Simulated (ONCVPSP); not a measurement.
curium (Cm): excitation energies, all-electron against ONCV

Cm (Z = 96), optimised norm-conserving Vanderbilt (ONCV), made with ONCVPSP 4.0.1 (PBEsol, fully relativistic). Core [Xe] 4f14 5d10, reference 5f7 6s2 6p6 6d1 7s2. Waves: 6s+7s: rc 2.50 bohr, ncon 4, nbas 8, qcut 4.3 1/bohr, 2 projectors; 6p: rc 2.90 bohr, ncon 5, nbas 10, qcut 3.6 1/bohr, 1 projector; 6d: rc 3.40 bohr, ncon 5, nbas 9, qcut 3.7 1/bohr, 2 projectors, debl 1.7 Ha; 5f: rc 1.10 bohr, ncon 4, nbas 8, qcut 9.8 1/bohr, 2 projectors, debl 0.6 Ha. Local part: polynomial inside 0.80 bohr (lpopt 5, dvloc0 1 Ha). Core correction: none.

Open shells are filled in proportion to 2j + 1.

Energies are relative to the spin-unpolarised reference configuration 5f7 6s2 6p6 6d1 7s2; without spin polarisation the order of configurations can differ from experiment. Not all tests gave a result: 1 of 4 tests not solved or not reliable.

```csv
valence configuration,charge,ΔE all-electron (eV),error AE − PS (meV)
5f7 6s2 6p6 6d1 7s1,+1,7.189,-0.5
5f7 6s2 6p6 6d1 7s0,+2,20.003,-3.0
5f7 6s2 6p6 6d0 7s2,+1,5.260,-4.9
```

Note: ghosts flagged at negative energy: s at -564.1 eV, p3/2 at -395.0 eV, d5/2 at -95.6 eV, p1/2 at -353.3 eV, d3/2 at -33.2 eV; GHOST(+) flagged for s at 19.8 eV, f7/2 at 192.2 eV. A true bound ghost makes a file unfit for plane-wave use.

The ONCVPSP run behind this took 10 s of wall time on one thread (processor not recorded).
